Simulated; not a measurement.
Input (PBE0/def2-TZVPD):

Input:
```yaml
crystal:
  periodic: [false, false, false]
  atoms:
    - {symbol: Se, position_ang: [-0.00000000, -0.00000000, -0.68077172]}
    - {symbol: Cl, position_ang: [0.00000000, 0.00000000, 1.36154344]}
basis:
  gaussian:
    orbitals: def2-TZVPD
hamiltonian:
  xc: {name: PBE0}
total_charge: 2
magnetization: {spin_polarized: true, initial_magnetization: 1}
```

End of the output:

```
integrals: 0.03 GiB planned
761 factors; their error is unknown
mean field: 0.47 GiB planned
mean field evaluation 1: about -77823.0849 eV, gradient 4.1e1 eV
mean field evaluation 2: about -77761.1214 eV, gradient 9.7e1 eV
mean field evaluation 4: about -77832.2345 eV, gradient 6.1e0 eV
mean field evaluation 8: about -77832.3715 eV, gradient 1.3e-1 eV
mean field evaluation 16: about -77832.6914 eV, gradient 2.3e-3 eV
mean field evaluation 32: about -77832.6200 eV, gradient 8.0e-1 eV
mean field -77832.69143952 eV, -2860.2986535093 hartree, gradient 8.5e-6 eV, S^2 0.790806; 2 other end points of the search recorded, 0 dependent functions left out
reference -77832.69146176 eV, -2860.2986543266 hartree; 25, 24 occupied and 78, 79 virtual orbitals, 761 factors
Total energy: -77832.69146176 eV, -2860.2986543266 hartree
```
